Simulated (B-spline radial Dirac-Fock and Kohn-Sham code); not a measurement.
## Electron momentum distribution of At²⁵⁺: Compton profiles

System: At²⁵⁺, [Kr] 4d10 4f14.

Calculated with a radial B-spline solver, using the impulse approximation on Dirac-Fock orbitals of the configuration average with a finite nucleus. pz is in atomic units of momentum; subshell profiles are per electron, for a selection of subshells; open shells are spread over both j values by their weights.

```
 pz   J total   J 2p1/2   J 4s1/2   J 4d5/2   J 4f7/2
  0     3.010    0.0145     0.131    0.0673    0.0533
0.5     3.004    0.0145     0.128    0.0673    0.0533
0.6     3.001    0.0145     0.126    0.0673    0.0533
0.8     2.993    0.0145     0.123    0.0673    0.0533
  1     2.983    0.0145     0.119    0.0673    0.0533
1.2     2.971    0.0145     0.115    0.0673    0.0533
1.4     2.956    0.0145     0.109    0.0673    0.0533
1.6     2.939    0.0145     0.103    0.0672    0.0533
1.8     2.920    0.0145    0.0973    0.0672    0.0533
  2     2.898    0.0145    0.0908    0.0671    0.0533
2.5     2.830    0.0145    0.0744    0.0666    0.0533
  3     2.745    0.0145    0.0586    0.0655    0.0531
  4     2.519    0.0145    0.0336    0.0607    0.0519
  5     2.232    0.0145    0.0197    0.0520    0.0489
  7     1.615    0.0144    0.0135    0.0291    0.0375
 10    0.9546    0.0142    0.0108   0.00755    0.0189
 15    0.4717    0.0132   0.00227   0.00256   0.00451
 20    0.2660    0.0116   0.00131   0.00219   0.00103
 30    0.1046   0.00756  0.000614  0.000635  6.70e-05
 40   0.04953   0.00425  0.000117  0.000141  6.43e-06
 60   0.01607   0.00120  4.06e-05  9.14e-06    < 1e-6
100  0.003588  0.000135  1.84e-05    < 1e-6    < 1e-6
```

J(0) = 3.010. The 4f7/2 subshell gives the largest part, 14 %.

Mean momentum ⟨p⟩ by subshell (a.u.): 1s1/2 96.3, 2s1/2 34.3, 2p1/2 44.9, 2p3/2 37.7, 3s1/2 17.2, 3p1/2 20.5, 3p3/2 18.4, 3d3/2 22.1, 3d5/2 21.4, 4s1/2 9.11, 4p1/2 10.3, 4p3/2 9.42, 4d3/2 10.6, 4d5/2 10.3, 4f5/2 11.2, 4f7/2 11.0.
